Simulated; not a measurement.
Two members of one family (Oligo(EDOT), aryl ends), computed with an electronic-structure code in the gas phase. The two geometries come from different levels. Binding counts from free atoms in the multiplicity of their measured ground term, without zero-point energy. The structures are stationary points that may keep the symmetry of their start.

First: COc1ccc(-c2sc(-c3sc(-c4sc(-c5ccc(C(F)=C(F)F)cc5)c5c4OCCO5)c4c3OCCO4)c3c2OCCO3)cc1 (singlet, charge 0, r2SCAN-D4/def2-SVP geometry).

Cartesian coordinates in Å:
```
C 0.305 -9.945 -5.919
O 0.703 -9.604 -4.611
C 0.581 -8.311 -4.221
C 0.085 -7.276 -5.030
C -0.001 -5.976 -4.529
C 0.405 -5.662 -3.215
C 0.313 -4.309 -2.690
S 0.501 -4.000 -0.976
C 0.286 -2.272 -1.159
C 0.321 -1.362 -0.059
S 0.110 0.367 -0.252
C 0.275 0.667 1.466
C 0.154 1.996 1.989
S -0.914 3.161 1.244
C -0.467 4.442 2.352
C -1.048 5.766 2.229
C -2.052 6.035 1.271
C -2.613 7.298 1.139
C -2.201 8.365 1.965
C -2.827 9.664 1.778
F -3.783 9.728 0.826
C -2.592 10.830 2.416
F -1.701 10.994 3.375
F -3.234 11.946 2.149
C -1.200 8.106 2.926
C -0.639 6.842 3.054
C 0.453 3.945 3.273
C 0.812 2.582 3.063
O 1.754 1.947 3.807
C 2.546 2.851 4.566
C 1.669 3.877 5.250
O 0.997 4.680 4.281
C 0.495 -0.527 2.144
C 0.533 -1.656 1.284
O 0.730 -2.923 1.739
C 1.220 -2.943 3.078
C 0.429 -1.979 3.940
O 0.604 -0.638 3.493
C 0.070 -1.976 -2.500
C 0.085 -3.110 -3.356
O -0.094 -2.991 -4.703
C 0.083 -1.652 -5.160
C -0.665 -0.679 -4.270
O -0.130 -0.709 -2.950
C 0.905 -6.723 -2.421
C 0.989 -8.018 -2.909
H 0.895 -9.402 -6.681
H -0.768 -9.738 -6.087
H 0.483 -11.022 -6.029
H -0.246 -7.470 -6.052
H -0.399 -5.187 -5.167
H -2.405 5.234 0.615
H -3.387 7.470 0.388
H -0.849 8.902 3.585
H 0.136 6.676 3.802
H 3.095 2.247 5.303
H 3.275 3.361 3.906
H 0.926 3.369 5.893
H 2.265 4.565 5.866
H 1.112 -3.976 3.438
H 2.291 -2.666 3.087
H 0.777 -2.008 4.983
H -0.644 -2.247 3.912
H 1.160 -1.400 -5.169
H -0.301 -1.618 -6.189
H -1.739 -0.941 -4.244
H -0.555 0.353 -4.632
H 1.246 -6.520 -1.400
H 1.378 -8.832 -2.292
```

```json
{"level": "PBE-D4/def2-SVP", "HOMO (eV)": "-3.90", "LUMO (eV)": "-2.23", "gap (eV)": "1.67", "binding per atom (eV)": "5.35"}
{"level": "PBE0-D4/def2-SVP", "HOMO (eV)": "-4.74", "LUMO (eV)": "-1.77", "gap (eV)": "2.97", "binding per atom (eV)": "5.19"}
```

Second: C39H27F3O9S4 (singlet, charge 0, PBE-D4/def2-SVP geometry).

Cartesian coordinates in Å:
```
C -12.708 -1.202 -4.468
O -11.894 -1.750 -3.451
C -10.638 -1.247 -3.289
C -10.079 -0.211 -4.064
C -8.772 0.229 -3.814
C -7.979 -0.341 -2.789
C -6.619 0.109 -2.529
S -5.588 -0.763 -1.400
C -4.230 0.329 -1.633
C -2.978 0.159 -0.963
S -1.610 1.240 -1.225
C -0.589 0.350 -0.095
C 0.773 0.703 0.158
S 1.807 -0.224 1.240
C 3.205 0.798 0.920
C 4.465 0.518 1.548
S 4.934 -1.133 1.912
C 6.447 -0.654 2.665
C 7.344 -1.651 3.225
C 8.591 -1.300 3.809
C 9.446 -2.266 4.336
C 9.104 -3.641 4.310
C 9.952 -4.704 4.841
F 9.460 -5.963 4.742
C 11.176 -4.614 5.424
F 11.852 -5.661 5.869
F 11.837 -3.478 5.616
C 7.860 -3.999 3.731
C 7.009 -3.030 3.206
C 6.574 0.738 2.589
C 5.461 1.397 1.980
O 5.365 2.755 1.888
C 6.297 3.425 2.734
C 7.675 2.793 2.624
O 7.645 1.436 3.076
C 2.862 1.816 0.026
C 1.500 1.767 -0.385
O 0.956 2.663 -1.263
C 1.955 3.376 -1.996
C 3.073 3.844 -1.071
O 3.739 2.736 -0.466
C -1.303 -0.724 0.445
C -2.632 -0.831 -0.039
O -3.490 -1.815 0.365
C -3.038 -2.465 1.557
C -1.551 -2.791 1.471
O -0.773 -1.595 1.354
C -4.585 1.315 -2.556
C -5.914 1.195 -3.056
O -6.424 2.086 -3.967
C -5.650 3.283 -4.054
C -4.162 2.968 -4.131
O -3.727 2.308 -2.942
C -8.566 -1.382 -2.020
C -9.863 -1.828 -2.262
H -12.261 -1.336 -5.480
H -12.900 -0.115 -4.309
H -13.671 -1.744 -4.427
H -10.652 0.262 -4.872
H -8.352 1.032 -4.432
H 8.885 -0.244 3.847
H 10.399 -1.944 4.776
H 7.568 -5.057 3.701
H 6.051 -3.352 2.766
H 5.951 3.389 3.793
H 6.321 4.483 2.406
H 8.410 3.321 3.263
H 8.027 2.832 1.567
H 2.376 2.721 -2.794
H 1.447 4.237 -2.471
H 3.841 4.404 -1.639
H 2.655 4.513 -0.282
H -3.230 -1.811 2.440
H -3.638 -3.390 1.662
H -1.359 -3.452 0.596
H -1.206 -3.304 2.390
H -5.989 3.813 -4.966
H -5.850 3.931 -3.168
H -3.957 2.326 -5.019
H -3.564 3.896 -4.217
H -7.990 -1.847 -1.204
H -10.310 -2.634 -1.661
```

Estimate the same table for the second.


```json
{"level": "PBE-D4/def2-SVP", "HOMO (eV)": "-3.76", "LUMO (eV)": "-2.30", "gap (eV)": "1.46", "binding per atom (eV)": "5.35"}
{"level": "PBE0-D4/def2-SVP", "HOMO (eV)": "-4.56", "LUMO (eV)": "-1.87", "gap (eV)": "2.68", "binding per atom (eV)": "5.19"}
```

Run times: 13 timed runs behind this (inputs of 69 to 82 atoms) took 4.5 s to 2.5 min of wall time each (median 11 s), on one NVIDIA H100 GPU, with 4 to 11 threads of AMD EPYC 7R13. Among them: PBE-D4/def2-SVP single point (5 runs, 69 to 82 atoms), 4.8 to 11 s each on one NVIDIA H100 GPU, with 4 to 11 threads; PBE0-D4/def2-SVP single point (5 runs, 69 to 82 atoms), 4.5 to 28 s each on one NVIDIA H100 GPU, with 4 to 11 threads; r2SCAN-D4/def2-SVP relaxation (69 atoms), 95 s on one NVIDIA H100 GPU, with 4 threads; PBE-D4/def2-SVP relaxation (82 atoms), 2.5 min on one NVIDIA H100 GPU, with 11 threads. Launch command of the longest: `dft run in.yaml --threads 11 --pin off --events-out ev --progress --plain --max-ram 174080MiB --backend cuda --devices 0, --max-vram 75GiB`. Each time covers all that its run computed. The hosts and some GPUs were shared with other jobs. The program was a development build.
